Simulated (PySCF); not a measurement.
Relativistic effects on the NMR shieldings of InH2(nPr) (SMILES [H][In]([H])[CH2]CC)

Geometry (Å), atoms numbered from 1 in this order:
```xyz
13

In    1.2517    2.0695    0.7711
H     2.9919    2.1132    0.8176
H     0.3754    3.5729    0.6877
C     0.1650    0.1786    0.7620
C    -0.1970   -0.2988   -0.6450
C    -0.9735   -1.6099   -0.6506
H    -0.7515    0.3155    1.3609
H     0.7747   -0.5810    1.2782
H     0.7178   -0.4239   -1.2520
H    -0.7930    0.4716   -1.1667
H    -1.9220   -1.5089   -0.0989
H    -1.2130   -1.9374   -1.6746
H    -0.3958   -2.4136   -0.1674
```

[PySCF integrals, density fitting: GIAO shieldings; PBE0/pcSseg-1 (x2c-TZVPall-2c with s functions decontracted on In), no solvent, Gaussian nuclear model, structure from PBE0-D3(BJ)/def2-SVP]

Equivalent atoms are averaged.

Isotropic shieldings, spin-free X2C:
| atoms | σ (ppm) |
| --- | --- |
| In1 | 2343 |
| C4 | 162.7 |
| C5 | 163.8 |
| C6 | 162.2 |
| H2/H3 | 24.77 |
| H7/H8 | 30.15 |
| H9/H10 | 29.88 |
| H11/H12/H13 | 30.18 |

**Question.** Give the shieldings of the two-component calculation and the changes.

**Answer.** 
```tsv
atoms	place against the nearest atom past Zn	spin change	σ, full (ppm)
In1	itself	+823	3166
C4	bonded	-6.4	156.2
C5	2 bonds away	0.0	163.8
C6	3 bonds away	+0.4	162.6
H2/H3	bonded	-4.77	20.00
H7/H8	2 bonds away	-0.02	30.13
H9/H10	3 bonds away	+0.07	29.95
H11/H12/H13	4 bonds away	-0.01	30.17
```

Spin change: spin–orbit X2C less spin-free X2C; at a heavy nucleus it also holds the spin-dependent field terms, which shield all compounds of the element alike (a few ppm at F already). Among H and C the largest spin change is at C4 (bonded): deshielded by 6.4 ppm, so its chemical shift rises against a spin-free estimate.

**Question.** How much does spin–orbit coupling lower the total energy, and what happens to the HOMO–LUMO gap?

**Answer.** With screened-nuclear spin–orbit coupling the energy falls by 19.7 eV, nearly all of it in the cores of the heavy atoms; the gap stays at 5.52 eV.

Cost: of two timed runs behind this (inputs of 13 atoms), the shorter needed 32 s of wall time and the longer 97 s, on one thread of Arm Neoverse V2. The hosts were shared with other jobs, which can slow a run.
